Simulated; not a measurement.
Consider the ligand exchange at a P–S bond: `CSP` + `C1N[SiH2]1` → `PN1C[SiH2]1` + CH₃SH.

Isolated molecules relaxed with PBE0-D4/def2-TZVP; ΔE leaves out vibrations. CBS: MP2 limit from def2 TZ/QZ plus the TZ coupled-cluster correction, frozen cores. This one scheme is used for every species. DFT in def2-TZVPP. Each species was taken in one conformer, which may not be the lowest.

`CSP`:

Z-matrix (Å, degrees):
```
C
S 1 1.810
H 1 1.089 2 111.3
H 1 1.089 2 111.3 3 123.2
H 1 1.091 2 106.0 3 -118.4
P 2 2.105 1 99.5 3 -61.5
H 6 1.420 2 98.3 1 132.8
H 6 1.420 2 98.4 1 -132.6
```

`C1N[SiH2]1`:

```xyz
8

C     0.728   -0.598    0.039
N     0.487    0.808    0.483
Si   -0.807    0.236   -0.502
H     1.602   -0.719   -0.594
H     0.634   -1.381    0.792
H     0.427    0.952    1.480
H    -2.084   -0.198    0.112
H    -0.988    0.898   -1.811
```

`PN1C[SiH2]1`:

```xyz
10

P     0.472   -0.505   -1.864
N     0.152   -0.490   -0.207
C    -0.848    0.277    0.573
Si    0.798   -0.070    1.312
H     0.189    0.856   -2.213
H    -0.796   -0.944   -2.344
H    -1.745   -0.278    0.842
H    -1.059    1.284    0.207
H     1.046   -1.156    2.286
H     1.790    1.025    1.407
```

CH₃SH:

Cartesian coordinates in Å:
```
C -0.095 0.016 -0.482
S 0.903 -0.339 0.981
H -1.020 -0.559 -0.484
H 0.505 -0.289 -1.339
H -0.311 1.080 -0.570
H 0.018 0.091 1.894
```

```
 level  ΔE (eV)
PBE-D4     0.23
B97M-V     0.18
r2SCAN     0.21
 BHLYP     0.08
```

(1) What does CCSD(T)/CBS give? (Estimate.)

(2) What do rigid-rotor, harmonic-oscillator terms from PBE0-D4/def2-TZVP frequencies (298.15 K, 1 bar) make of the CCSD(T)/CBS value? (Estimate.)

Largest T1 diagnostic among the species: 0.013.

Results:

(1) Computed: +0.15 eV. The listed levels differ from it by 0.08, 0.03, 0.06, -0.07 eV.

(2) The program gave: ΔZPE = -0.06 eV, ΔH = +0.09 eV, ΔS = -6 J/(mol·K), ΔG = +0.11 eV.

From BLYP to BHLYP (50 % exact exchange), in def2-TZVPP and without D4, ΔE moves by −0.10 eV. At CCSD(T), def2-SVP lies −0.15 eV from the extrapolated value and def2-TZVPP −0.04 eV.

CCSD(T)/CBS has its own doubt, a few kJ/mol and more with outer-core shells, so smaller differences from it don't rank the levels.

Wall times of runs on species here (6 to 10 atoms): CCSD(T)/def2-SVP single point (4 runs), 0.2 to 4 s each; PBE-D4/def2-TZVPP single point (4 runs), 0.4 to 3.7 s each; PBE0-D4/def2-TZVPP single point (4 runs), 0.35 to 4.3 s each; PBE0-D4/def2-TZVP relaxation (4 runs), 2.7 to 45 s each; CCSD(T)/def2-TZVPP single point (4 runs), 1.4 s to 1.9 min each; PBE0-D4/def2-TZVP vibrational analysis (4 runs), 7.5 s to 3.1 min each. They ran on 2 to 4 threads of Arm Neoverse V1 or Intel Xeon 6975P-C. The hosts were shared with other jobs. The program was a development build.
